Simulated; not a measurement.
A single point on C₅H₁₄Si, SMILES `CC(C)(C)C[SiH3]`.

```yaml
crystal:
  periodic: [false, false, false]
  atoms:
    - {symbol: C, position_ang: [-0.386476, -1.943284, 0.264631]}
    - {symbol: C, position_ang: [-0.028850, -0.517341, -0.150910]}
    - {symbol: C, position_ang: [1.445471, -0.470572, -0.542404]}
    - {symbol: C, position_ang: [-0.887352, -0.120389, -1.348606]}
    - {symbol: C, position_ang: [-0.299588, 0.418621, 1.039125]}
    - {symbol: Si, position_ang: [0.038086, 2.260305, 0.859395]}
    - {symbol: H, position_ang: [0.214444, -2.264358, 1.120090]}
    - {symbol: H, position_ang: [-0.208973, -2.646355, -0.554350]}
    - {symbol: H, position_ang: [-1.440146, -2.016031, 0.548334]}
    - {symbol: H, position_ang: [1.740673, 0.523104, -0.888789]}
    - {symbol: H, position_ang: [1.651506, -1.178378, -1.349905]}
    - {symbol: H, position_ang: [2.086104, -0.732435, 0.304550]}
    - {symbol: H, position_ang: [-0.638080, 0.880110, -1.711103]}
    - {symbol: H, position_ang: [-1.950160, -0.126265, -1.090297]}
    - {symbol: H, position_ang: [-0.739668, -0.819586, -2.176134]}
    - {symbol: H, position_ang: [0.284240, 0.079017, 1.904256]}
    - {symbol: H, position_ang: [-1.350933, 0.323844, 1.339696]}
    - {symbol: H, position_ang: [-0.785199, 2.885243, -0.211245]}
    - {symbol: H, position_ang: [-0.304775, 2.926139, 2.145918]}
    - {symbol: H, position_ang: [1.467971, 2.547908, 0.563846]}
basis:
  gaussian: {orbitals: def2-QZVPP}
correlation: {method: mp2}
```

```sh
$ dft run in.yaml --threads 2 --pin off --events-out ev --progress --plain --max-ram 32768MiB --backend cuda --devices 0, --max-vram 18GiB
```

Shortened log:

```
Functional definition: HF
4541 factors; integrals over basis functions are off by at most 7.6e-4 eV
mean field evaluation 1: about -13232.2723 eV, gradient 4.8e1 eV
mean field evaluation 2: about -13232.4372 eV, gradient 4.8e1 eV
mean field evaluation 4: about -13238.9356 eV, gradient 5.8e0 eV
mean field evaluation 8: about -13239.0544 eV, gradient 2.5e-1 eV
mean field -13239.05468532 eV, -486.5262859318 hartree, gradient 1.3e-6 eV, S^2 0.000000; 0 other end points of the search recorded, 0 dependent functions left out
10 core orbitals not correlated: weight in the atoms' cores, before any rotation towards them, 1.000 or more for the frozen orbitals, at most 0.000 for the correlated occupied ones
reference -13239.05468532 eV, -486.5262859318 hartree; 19, 19 occupied and 746, 746 virtual orbitals, 4541 factors
second order -29.61179571 eV of doubles, -0.00000000 eV of singles
Total energy: -13268.66648102 eV, -487.6144993525 hartree
```

Run time 12 s (2 threads of an AMD EPYC 7R13 on a shared host and a share of an NVIDIA H100 80 GB); peak host memory 1.4 GiB.
